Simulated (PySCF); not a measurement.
Geometry:
```csv
atom,x (Å),y (Å),z (Å)
Si1,2.200,-0.543,-0.572
C2,0.363,-0.116,-0.677
C3,-0.364,-0.174,0.672
Si4,-2.200,0.258,0.566
H5,2.902,0.416,0.338
H6,2.839,-0.478,-1.923
H7,2.377,-1.924,-0.023
H8,0.276,0.890,-1.126
H9,-0.103,-0.805,-1.403
H10,-0.278,-1.180,1.119
H11,0.104,0.514,1.398
H12,-2.373,1.648,0.038
H13,-2.846,0.172,1.913
H14,-2.899,-0.685,-0.363
```

Single conformer, non-relativistic, no solvent, rapidly exchanging positions averaged. Geometry from PBE0-D3(BJ)/def2-SVP; NMR shieldings at PBE0/pcSseg-1/GIAO; PySCF 2.14.

Shifts are taken against calculated references (same method and geometry level): TMS for $^{13}$C and $^{1}$H and $^{29}$Si.

```tsv
atoms	nucleus	count	δ (ppm)
Si1/Si4	$^{29}$Si	2	?
H5/H6/H7/H12/H13/H14	$^{1}$H	6	3.90
H8/H9/H10/H11	$^{1}$H	4	?
C2/C3	$^{13}$C	2	5.4
```

Question: Estimate the values marked ?.

Answer: 
- H8/H9/H10/H11: 0.62 ppm, hydrogen on an sp3 CH2 bonded to Si; an electropositive neighbour shields it, as in TMS itself
- Si1/Si4: -59.8 ppm, silicon bonded to C, 3 H

Shifts are as computed. Against solution values, carbons near 30 ppm lie about +2 ppm off and those near 130 ppm about +5 ppm. Of 1211 compounds with measured shifts, 218 miss one by over three times the rms of a fit or turn the order of signals round; such compounds aren't used in these exercises.

Time and hardware: the PBE0/pcSseg-1 NMR shielding run behind this (14 atoms in its input) took 8.6 s (wall time) on one thread (processor not recorded).
